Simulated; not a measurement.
Reactions of GeH4S (`[SH][GeH3]`).

Isolated molecules relaxed with PBE0-D4/def2-TZVP; ΔE leaves out vibrations. CCSD(T)/CBS is the MP2 limit (def2-TZVPP, def2-QZVPP) plus CCSD(T) − MP2 in def2-TZVPP, frozen cores. This one scheme is used for every species, atoms too. No spin–orbit coupling; open shells (•) take unrestricted orbitals. Spin–orbit coupling would lower the free atoms: a little for F. Elements past krypton have def2 core potentials. Bonds to Ge, In are less sure, by a few kJ/mol each and by 10 to 20 or more in all where they break to atoms, as the def2 sets lack core-valence functions. Scalar relativity is left out up to krypton. Each species was taken in one conformer, which may not be the lowest. Close contacts that the SMILES don't draw, and that count in the energies: O···B 1.68 Å in `BCO`.

(1) Order these by ΔE at CCSD(T)/CBS, lowest first. (An estimate is asked.)
A. `[SH][GeH3]` + F• → `[S][GeH3]`• + H–F
B. `[SH][GeH3]` + `[SiH3]`• → `[S][GeH3]`• + SiH₄
C. `[SH][GeH3]` + `F[C](F)F`• → `[S][GeH3]`• + `FC(F)F`
D. `[SH][GeH3]` + `C[NH][InH2]` → `C[N]([GeH3])[InH2]` + H₂S
E. `[SH][GeH3]` + `[OH]`• → `[SH][GeH2]`• + H₂O
F. `[SH][GeH3]` + `[SiH3][GeH3]` → `[GeH3][SiH2][GeH3]` + H₂S
G. `[SH][GeH3]` + `BCO` → `B[CH](O)[GeH3]` + H₂S

Largest T1 diagnostic: 0.016, for `C[NH][InH2]`.

## Answers

(1) A (-198.8 kJ/mol), E (-159.0 kJ/mol), C (-81.7 kJ/mol), B (-9.7 kJ/mol), F (+18.1 kJ/mol), D (+28.3 kJ/mol), G (+45.7 kJ/mol).

Wall-clock times of runs on species here: PBE0-D4/def2-TZVP vibrational analysis (17 runs), 0.8 s to 2.5 min each. They ran on 2 to 4 threads of various AMD EPYC, Arm Neoverse and Intel Xeon processors (where recorded), plus one NVIDIA H100 GPU for one of the runs. Some shared hosts and GPUs; development build.
